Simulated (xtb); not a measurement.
xtb input (GFN1-xTB):

```bash
xtb mol.xyz --gfn 1 --opt tight --chrg 0 --uhf 0
```
mol.xyz:
```
3

Be    -0.00000000    -0.00000000    -1.33525805
H     -0.00000000    -0.00000000    -2.65794029
Cl     0.00000000     0.00000000     0.47052779
```

Output:

```
           -------------------------------------------------
          |                Calculation Setup                |
           -------------------------------------------------

           -------------------------------------------------
          |                 G F N 1 - x T B                 |
           -------------------------------------------------

        Reference                      10.1021/acs.jctc.7b00118
      * Hamiltonian:
        H0-scaling (s, p, d)           1.850000    2.250000    2.000000
        zeta-weighting                 0.000000
      * Dispersion:
        s8                             2.400000
        a1                             0.630000
        a2                             5.000000
        s9                             0.000000
      * Repulsion:
        kExp                           1.500000
        rExp                           1.000000
      * Coulomb:
        alpha                          2.000000
        third order                    atomic
        anisotropic                    false
      * Halogen bond correction:
        rad-scale                      1.300000
        damping                        0.440000

          ...................................................
          :                      SETUP                      :
          :.................................................:
          :  # basis functions                  16          :
          :  # atomic orbitals                  15          :
          :  # shells                            7          :
          :  # electrons                        10          :
          :  # halogen bonds                     0          :
          :  max. iterations                   250          :
          :  Hamiltonian                  GFN1-xTB          :
          :  restarted?                      false          :
          :  GBSA solvation                  false          :
          :  PC potential                    false          :
          :  electronic temp.          300.0000000     K    :
          :  accuracy                    1.0000000          :
          :  -> integral cutoff          0.2500000E+02      :
          :  -> integral neglect         0.1000000E-07      :
          :  -> SCF convergence          0.1000000E-05 Eh   :
          :  -> wf. convergence          0.2000000E-04 e    :
          :  Broyden damping             0.4000000          :
          :  net charge                          0          :
          :  unpaired electrons                  0          :
          ...................................................

 iter      E             dE          RMSdq      gap      omega  full diag
   1     -5.6336972 -0.563370E+01  0.723E+00    6.54       0.0  T
   2     -5.6368810 -0.318375E-02  0.411E+00    6.96       1.0  T
   3     -5.6370157 -0.134736E-03  0.465E-01    7.15       1.0  T
   4     -5.6370720 -0.562695E-04  0.423E-02    7.09       1.4  T
   5     -5.6370742 -0.219295E-05  0.559E-03    7.07      10.3  T
   6     -5.6370742 -0.168578E-07  0.969E-04    7.07      59.6  T
   7     -5.6370742 -0.836025E-10  0.171E-04    7.07     338.2  T
[...]
             Fermi-level           -0.3439199 Eh           -9.3585 eV

 SCC (total)                   0 d,  0 h,  0 min,  0.001 sec
 SCC setup                      ...        0 min,  0.000 sec (  4.423%)
 Dispersion                     ...        0 min,  0.000 sec (  1.243%)
 classical contributions        ...        0 min,  0.000 sec (  0.367%)
 integral evaluation            ...        0 min,  0.000 sec ( 35.382%)
 iterations                     ...        0 min,  0.000 sec ( 17.055%)
 molecular gradient             ...        0 min,  0.000 sec ( 36.501%)
 printout                       ...        0 min,  0.000 sec (  4.267%)

         :::::::::::::::::::::::::::::::::::::::::::::::::::::
         ::                     SUMMARY                     ::
         :::::::::::::::::::::::::::::::::::::::::::::::::::::
         :: total energy              -5.611160414266 Eh    ::
         :: gradient norm              0.000044388169 Eh/a0 ::
         :: HOMO-LUMO gap              7.062561088294 eV    ::
         ::.................................................::
         :: SCC energy                -5.641169402955 Eh    ::
         :: -> electrostatic           0.007529133024 Eh    ::
         :: repulsion energy           0.030468890887 Eh    ::
         :: dispersion energy         -0.000459902198 Eh    ::
         :: halogen bond corr.         0.000000000000 Eh    ::
         :: add. restraining           0.000000000000 Eh    ::
         :: total charge              -0.000000000000 e     ::
         :::::::::::::::::::::::::::::::::::::::::::::::::::::

           -------------------------------------------------
          |                Property Printout                |
           -------------------------------------------------

    * Orbital Energies and Occupations

         #    Occupation            Energy/Eh            Energy/eV
      -------------------------------------------------------------
         1        2.0000           -0.8885055             -24.1775
         2        2.0000           -0.4946424             -13.4599
         3        2.0000           -0.4784220             -13.0185
         4        2.0000           -0.4736921             -12.8898
         5        2.0000           -0.4736921             -12.8898 (HOMO)
         6                         -0.2141477              -5.8273 (LUMO)
         7                         -0.2141477              -5.8273
         8                         -0.1254316              -3.4132
         9                         -0.0355110              -0.9663
        10                         -0.0230424              -0.6270
        11                         -0.0230424              -0.6270
        12                          0.0033733               0.0918
        13                          0.0033733               0.0918
        14                          0.0417674               1.1365
        15                          0.9134477              24.8562
      -------------------------------------------------------------
                  HL-Gap            0.2595443 Eh            7.0626 eV
             Fermi-level           -0.3439199 Eh           -9.3585 eV

  Mulliken/CM5 charges         n(s)   n(p)   n(d)
     1Be    0.48105  0.63357   0.683  0.836  0.000
     2H    -0.15102 -0.18117   1.151  0.000  0.000
     3Cl   -0.33003 -0.45240   1.929  5.404 -0.003

Wiberg/Mayer (AO) data.
largest (>0.10) Wiberg bond orders for each atom

 ---------------------------------------------------------------------------
     #   Z sym  total        # sym  WBO       # sym  WBO       # sym  WBO
 ---------------------------------------------------------------------------
     1   4 Be   2.137 --     3 Cl   1.163     2 H    0.974
     2   1 H    0.977 --     1 Be   0.974
     3  17 Cl   1.166 --     1 Be   1.163
 ---------------------------------------------------------------------------

Topologies differ in total number of bonds
Writing topology from bond orders to xtbtopo.mol

 dipole moment from electron density (au)
     X       Y       Z
  -0.0000   0.0000  -0.3320  total (Debye):    0.844

           -------------------------------------------------
          |                Geometry Summary                 |
           -------------------------------------------------

      molecular mass/u    :       45.4730614
   center of mass at/Å    :        0.0000000      -0.0000000       0.0272476
  moments of inertia/u·Å² :        0.7262301E-30   0.3073652E+02   0.3073652E+02
rotational constants/cm⁻¹ :        0.2321252E+32   0.5484561E+00   0.5484561E+00

 * 2 selected distances

     #   Z          #   Z                                           value/Å
     1   4 Be       2   1 H                                       1.2671432 (min)
Note: The following floating-point exceptions are signalling: IEEE_UNDERFLOW_FLAG IEEE_DENORMAL
normal termination of xtb
     1   4 Be       3  17 Cl                                      1.8085422 (max)

 * 2 distinct bonds (by element types)

   Z      Z             #   av. dist./Å        max./Å        min./Å
   1 H    4 Be          1     1.2671432     1.2671432     1.2671432
   4 Be  17 Cl          1     1.8085422     1.8085422     1.8085422

optimized geometry written to: xtbopt.xyz

           -------------------------------------------------
          | TOTAL ENERGY               -5.611160414266 Eh   |
          | GRADIENT NORM               0.000044388169 Eh/α |
          | HOMO-LUMO GAP               7.062561088294 eV   |
           -------------------------------------------------

------------------------------------------------------------------------
------------------------------------------------------------------------
 total:
 SCF:
 ANC optimizer:
```
